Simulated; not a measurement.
# Molecular dynamics of F2GeH6OSi

Input:

```yaml
crystal:
  periodic: [false, false, false]
  atoms:
    - { symbol: Ge, position_ang: [0.063562, -0.045174, 0.05163] }
    - { symbol: O, position_ang: [-0.165617, 0.131255, 1.999999] }
    - { symbol: H, position_ang: [-1.064644, 0.161154, 2.380834] }
    - { symbol: F, position_ang: [1.612217, 0.614804, -0.38442] }
    - { symbol: H, position_ang: [-0.960138, 1.025068, -0.349481] }
    - { symbol: F, position_ang: [-0.467759, -1.365022, -0.983468] }
    - { symbol: Si, position_ang: [1.432987, -2.295053, 1.0519] }
    - { symbol: H, position_ang: [0.573034, -3.515017, 1.094867] }
    - { symbol: H, position_ang: [2.217581, -2.295409, -0.214212] }
    - { symbol: H, position_ang: [2.40984, -2.357419, 2.186365] }
    - { symbol: H, position_ang: [0.404237, -0.927685, 1.830387] }
basis:
  gaussian: { orbitals: def2-SVP }
hamiltonian:
  xc: b3lyp
  dispersion: d4
md:
  timestep: 0.5
  n_steps: 200
  ensemble: nve
  temperature: 100.0
  initial_velocities: maxwell_boltzmann
  seed: 5141
```

Command:

```bash
$ dft run input.yaml --threads 4 --pin off --max-ram 5120MiB --backend cpu --events-out ev --progress --plain --runs-dir out
```

It starts at the highest image of a converged band. Of that band: Neighbouring images differ by up to 2.3 eV, so the band resolves the path poorly. A vibrational analysis at the climbing image gives one clearly imaginary mode, 1451i cm⁻¹, and a faint second one (27i cm⁻¹) that may be numerical noise or a soft torsion: probably a first-order saddle point.

Output, in part (step lines, the closing report, with atoms numbered from 0):

```
md step     0: t =     0.00 fs  T =   100.0 K  F+E_penalty+E_count = -71960.71453057 eV  E_kin = 0.116334 eV  conserved = -71960.59819657 eV  (27 SCF iters)
md step     1: t =     0.50 fs  T =    99.5 K  F+E_penalty+E_count = -71960.71388592 eV  E_kin = 0.115698 eV  conserved = -71960.59818781 eV  (28 SCF iters)
md step     2: t =     1.00 fs  T =    98.1 K  F+E_penalty+E_count = -71960.71234463 eV  E_kin = 0.114179 eV  conserved = -71960.59816604 eV  (28 SCF iters)
md step     3: t =     1.50 fs  T =    96.4 K  F+E_penalty+E_count = -71960.71024631 eV  E_kin = 0.112111 eV  conserved = -71960.59813539 eV  (28 SCF iters)
md step     4: t =     2.00 fs  T =    94.5 K  F+E_penalty+E_count = -71960.70807406 eV  E_kin = 0.109973 eV  conserved = -71960.59810120 eV  (28 SCF iters)
md step     5: t =     2.50 fs  T =    93.1 K  F+E_penalty+E_count = -71960.70637540 eV  E_kin = 0.108309 eV  conserved = -71960.59806677 eV  (28 SCF iters)
md step     6: t =     3.00 fs  T =    92.5 K  F+E_penalty+E_count = -71960.70569944 eV  E_kin = 0.107664 eV  conserved = -71960.59803538 eV  (28 SCF iters)
md step     7: t =     3.50 fs  T =    93.3 K  F+E_penalty+E_count = -71960.70655766 eV  E_kin = 0.108551 eV  conserved = -71960.59800654 eV  (28 SCF iters)
[... lines left out ...]
Total energy: -71962.50116598 eV, -2644.5731399147 hartree
Atom 0 at    -0.233495     0.423233    -0.172528 Å, force     0.112886     0.021932     3.153915 eV/Å
Atom 1 at    -0.826303     0.882164     1.514204 Å, force    -0.068710    -0.640918    -1.599952 eV/Å
Atom 2 at    -1.031901     0.018056     1.942424 Å, force     0.240278     0.670922    -0.267495 eV/Å
Atom 3 at     1.476924     0.577020    -0.039191 Å, force     0.323300     0.641556    -0.552099 eV/Å
Atom 4 at    -0.879139     1.084890    -1.381598 Å, force     0.047409    -0.149426    -0.028853 eV/Å
Atom 5 at    -0.212638    -1.287132     0.084865 Å, force    -0.604426    -0.597821    -0.682457 eV/Å
Atom 6 at     2.362498    -3.749393     1.034913 Å, force    -1.163735    -0.949233    -1.733397 eV/Å
Atom 7 at     0.904531    -3.693512     1.218705 Å, force    -0.412065    -0.191814     0.236415 eV/Å
Atom 8 at     2.519999    -3.244703    -0.374275 Å, force     0.341829    -0.323990     0.166565 eV/Å
Atom 9 at     2.864858    -5.129868     1.299187 Å, force     0.066964     0.041682    -0.193473 eV/Å
Atom 10 at     2.935416    -2.847956     1.917289 Å, force     1.116270     1.477109     1.500831 eV/Å
Dipole moment:    -0.440852     0.130597    -0.373863 e Å
```

The steps, from the saved trajectory:

```json
{"time (fs)": "0", "T (K)": "100", "potential energy less start (eV)": "0.000", "conserved less start (meV/atom)": "0.00"}
{"time (fs)": "3", "T (K)": "93", "potential energy less start (eV)": "0.009", "conserved less start (meV/atom)": "0.01"}
{"time (fs)": "6", "T (K)": "132", "potential energy less start (eV)": "-0.037", "conserved less start (meV/atom)": "0.03"}
{"time (fs)": "9", "T (K)": "317", "potential energy less start (eV)": "-0.252", "conserved less start (meV/atom)": "-0.01"}
{"time (fs)": "12", "T (K)": "425", "potential energy less start (eV)": "-0.379", "conserved less start (meV/atom)": "-0.12"}
{"time (fs)": "15", "T (K)": "578", "potential energy less start (eV)": "-0.557", "conserved less start (meV/atom)": "-0.11"}
{"time (fs)": "18", "T (K)": "654", "potential energy less start (eV)": "-0.646", "conserved less start (meV/atom)": "-0.07"}
{"time (fs)": "21", "T (K)": "717", "potential energy less start (eV)": "-0.717", "conserved less start (meV/atom)": "0.03"}
{"time (fs)": "24", "T (K)": "1000", "potential energy less start (eV)": "-1.049", "conserved less start (meV/atom)": "-0.23"}
{"time (fs)": "27", "T (K)": "1125", "potential energy less start (eV)": "-1.193", "conserved less start (meV/atom)": "-0.13"}
{"time (fs)": "30", "T (K)": "1289", "potential energy less start (eV)": "-1.384", "conserved less start (meV/atom)": "-0.08"}
{"time (fs)": "33", "T (K)": "1202", "potential energy less start (eV)": "-1.282", "conserved less start (meV/atom)": "0.06"}
{"time (fs)": "36", "T (K)": "1506", "potential energy less start (eV)": "-1.637", "conserved less start (meV/atom)": "-0.15"}
{"time (fs)": "39", "T (K)": "1428", "potential energy less start (eV)": "-1.545", "conserved less start (meV/atom)": "0.06"}
{"time (fs)": "42", "T (K)": "1680", "potential energy less start (eV)": "-1.840", "conserved less start (meV/atom)": "-0.18"}
{"time (fs)": "45", "T (K)": "1721", "potential energy less start (eV)": "-1.886", "conserved less start (meV/atom)": "-0.04"}
{"time (fs)": "48", "T (K)": "1667", "potential energy less start (eV)": "-1.823", "conserved less start (meV/atom)": "0.04"}
{"time (fs)": "51", "T (K)": "1879", "potential energy less start (eV)": "-2.072", "conserved less start (meV/atom)": "-0.13"}
{"time (fs)": "54", "T (K)": "1715", "potential energy less start (eV)": "-1.879", "conserved less start (meV/atom)": "0.02"}
{"time (fs)": "57", "T (K)": "1826", "potential energy less start (eV)": "-2.010", "conserved less start (meV/atom)": "-0.16"}
{"time (fs)": "60", "T (K)": "1806", "potential energy less start (eV)": "-1.985", "conserved less start (meV/atom)": "-0.04"}
{"time (fs)": "63", "T (K)": "1682", "potential energy less start (eV)": "-1.840", "conserved less start (meV/atom)": "0.05"}
{"time (fs)": "66", "T (K)": "1893", "potential energy less start (eV)": "-2.086", "conserved less start (meV/atom)": "-0.08"}
{"time (fs)": "69", "T (K)": "1851", "potential energy less start (eV)": "-2.038", "conserved less start (meV/atom)": "-0.10"}
{"time (fs)": "72", "T (K)": "1757", "potential energy less start (eV)": "-1.928", "conserved less start (meV/atom)": "-0.05"}
{"time (fs)": "75", "T (K)": "1743", "potential energy less start (eV)": "-1.912", "conserved less start (meV/atom)": "-0.08"}
{"time (fs)": "78", "T (K)": "1526", "potential energy less start (eV)": "-1.658", "conserved less start (meV/atom)": "0.05"}
{"time (fs)": "81", "T (K)": "1647", "potential energy less start (eV)": "-1.800", "conserved less start (meV/atom)": "-0.04"}
{"time (fs)": "84", "T (K)": "1696", "potential energy less start (eV)": "-1.859", "conserved less start (meV/atom)": "-0.15"}
{"time (fs)": "87", "T (K)": "1604", "potential energy less start (eV)": "-1.749", "conserved less start (meV/atom)": "0.01"}
{"time (fs)": "90", "T (K)": "1728", "potential energy less start (eV)": "-1.895", "conserved less start (meV/atom)": "-0.12"}
{"time (fs)": "93", "T (K)": "1521", "potential energy less start (eV)": "-1.653", "conserved less start (meV/atom)": "0.04"}
{"time (fs)": "96", "T (K)": "1602", "potential energy less start (eV)": "-1.747", "conserved less start (meV/atom)": "-0.01"}
{"time (fs)": "99", "T (K)": "1709", "potential energy less start (eV)": "-1.874", "conserved less start (meV/atom)": "-0.16"}
```

The run went to its last step. The conserved energy stayed within 0.33 meV per atom of its start (net change -0.055 meV per atom), so the integration is sound. The kinetic energy rose, since the run started high on the potential surface and went downhill. It ends in pieces (F2GeH2O + H4Si), so much of that is their flight and rotation, not heat. A run of 0.1 ps of so small a system gives no equilibrium averages. The orbitals stay closed-shell, which can raise the energy where a bond breaks towards radicals; this wasn't checked here.

Between its relaxed ends the band would form Ge1–Si7, O2–H11 and break Ge1–O2, Si7–H11. These pairs go: Ge1–Si7 2.82 → 5.06 Å, O2–H11 1.21 → 5.31 Å, Ge1–O2 1.97 → 1.85 Å, Si7–H11 1.88 → 1.39 Å. In the last frame they stand as before the step (other bonds may differ from the relaxed reactants and products). It ends as F2GeH2O + H4Si. Pairs count as bonded within 1.25 times the sum of covalent radii (0.12 Å more for H–H).

Last frame:

```xyz
11
Properties=species:S:1:pos:R:3
Ge -0.234 0.423 -0.172
O -0.826 0.882 1.514
H -1.032 0.018 1.942
F 1.477 0.577 -0.039
H -0.879 1.085 -1.382
F -0.213 -1.287 0.085
Si 2.362 -3.749 1.035
H 0.904 -3.693 1.219
H 2.520 -3.245 -0.374
H 2.865 -5.130 1.299
H 2.935 -2.848 1.917
```

The run took 6.7 min on 4 threads of Arm Neoverse V2 (shared host), peak memory 0.32 GiB.
